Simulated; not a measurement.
`[SiH3][GeH2][GeH2][GeH3]` + `F[CH2][GeH2][GeH3]` → `[GeH3][GeH2][GeH2][GeH2][GeH3]` + `FC[SiH3]`  (redistribution)

Computed with an electronic-structure code on PBE0-D4/def2-TZVP structures; ΔE is electronic, products minus reactants. CCSD(T)/CBS is the MP2 limit (def2-TZVPP, def2-QZVPP) plus CCSD(T) − MP2 in def2-TZVPP, frozen cores. Functionals use def2-TZVPP. B3LYP here is the variant with VWN-RPA as its local correlation; programs differ in this. For Ge outer-core shells are correlated without core-valence functions, which leaves a few kJ/mol of doubt a bond. Scalar relativity is left out up to krypton. One conformer a species, not always the lowest.

```tsv
level	ΔE (eV)
PBE0-D4	-0.30
B3LYP-D4	-0.33
ωB97X-V	-0.30
PBE0	-0.25
SCS-MP2/def2-TZVPP	-0.33
CCSD(T)/def2-TZVPP	-0.31
HF/def2-QZVPP	-0.28
CCSD/CBS(def2)	-0.32
```

Q: What does CCSD(T)/CBS give? (Best estimate.)

A: the program gave: -0.32 eV. The listed levels differ from it by 0.02, -0.01, 0.02, 0.07, -0.01, 0.01, 0.04, 0.00 eV.

Largest T1 diagnostic among the species: 0.012.

The D4 term adds −0.07 eV with B3LYP and −0.04 eV with PBE0; it sums over pairs of atoms, weighted by their polarisabilities, and B3LYP, whose exchange is more repulsive, gets the larger term.

CCSD(T)/CBS has its own doubt, a few kJ/mol and more with outer-core shells, so smaller differences from it don't rank the levels.

Wall times of runs on species here (8 to 17 atoms): PBE0-D4/def2-TZVPP single point (4 runs), 1.7 to 8 s each on 2 to 6 threads, plus one NVIDIA H100 GPU for 2 of the runs; PBE0-D4/def2-TZVP vibrational analysis (2 runs), 55 s to 2.6 min each on 2 to 3 threads, plus one NVIDIA H100 GPU for one of the runs. They ran on AMD EPYC 7R13 or Arm Neoverse V2 (where recorded). Some hosts and some GPUs were shared, and the program was a development build.
